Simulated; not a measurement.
Reactions of CH8FNSi2 (`N[SiH](F)C[SiH3]`).

Computed with an electronic-structure code on PBE0-D4/def2-TZVP structures; ΔE is electronic, products minus reactants. CCSD(T)/CBS is the MP2 limit (def2-TZVPP, def2-QZVPP) plus CCSD(T) − MP2 in def2-TZVPP, frozen cores. This one scheme is used for every species. Double bonds are as drawn, so ΔE can hold a change between cis and trans. Functionals use def2-TZVPP. Elements past krypton have def2 core potentials. For Sn outer-core shells are correlated without core-valence functions, which leaves a few kJ/mol of doubt a bond. One conformer a species, not always the lowest. Close contacts that the SMILES don't draw, and that count in the energies: Al···F 2.03 Å in `N[SiH](F)[CH2][AlH2]`.

| reaction | CCSD(T)/CBS(def2) (kJ/mol) |
| --- | --- |
| `N[SiH](F)C[SiH3]` + `SBCl` → `N[SiH](F)BCl` + `[SiH3]CS` | 182 |
| `N[SiH](F)C[SiH3]` + `OCF` → `N[SiH](F)OCF` + `C[SiH3]` | -97 |
| `N[SiH](F)C[SiH3]` + H₂O → `N[SiH](O)F` + `C[SiH3]` | ? |
| `N[SiH](F)C[SiH3]` + CH₃NH₂ → `CN[SiH](N)F` + `C[SiH3]` | ? |
| `N[SiH](F)C[SiH3]` + `[AlH2]/[N]=C\S` → `[SiH3]/N=C\S` + `N[SiH](F)[CH2][AlH2]` | 23 |
| `N[SiH](F)C[SiH3]` + NH₃ → `N[SiH](N)F` + `C[SiH3]` | -59 |
| `N[SiH](F)C[SiH3]` + `NC(O)O` → `OC(O)[SiH3]` + `NC[SiH](N)F` | ? |
| `N[SiH](F)C[SiH3]` + `[OH][SnH3]` → `N[SiH](F)[O][SnH3]` + `C[SiH3]` | -130 |
| `N[SiH](F)C[SiH3]` + `C=C[SiH3]` → `F[SiH2]C[SiH3]` + `C=C[SiH2]N` | 27 |
| `N[SiH](F)C[SiH3]` + `N[SiH](O)S` → `N[Si@H](F)S[Si@@H](N)O` + `C[SiH3]` | -69 |

(1) Fill in the missing values. (Estimate.)

Largest T1 diagnostic: 0.015, for `[AlH2]/[N]=C\S`.

Answers

(1) The calculation gave: `N[SiH](F)C[SiH3]` + H₂O → `N[SiH](O)F` + `C[SiH3]`: -100.6 kJ/mol; `N[SiH](F)C[SiH3]` + CH₃NH₂ → `CN[SiH](N)F` + `C[SiH3]`: -62.0 kJ/mol; `N[SiH](F)C[SiH3]` + `NC(O)O` → `OC(O)[SiH3]` + `NC[SiH](N)F`: +101.8 kJ/mol.

Wall-clock times of runs on species here (3 to 14 atoms): PBE0-D4/def2-TZVPP single point (26 runs), 0.2 to 6.5 s each on 2 to 4 threads, plus one NVIDIA H100 GPU for one of the runs; PBE0-D4/def2-TZVP vibrational analysis (19 runs), 0.8 s to 5.3 min each on 2 to 4 threads. They ran on various AMD EPYC, Arm Neoverse and Intel Xeon processors (where recorded). Some hosts and some GPUs were shared, and the program was a development build.
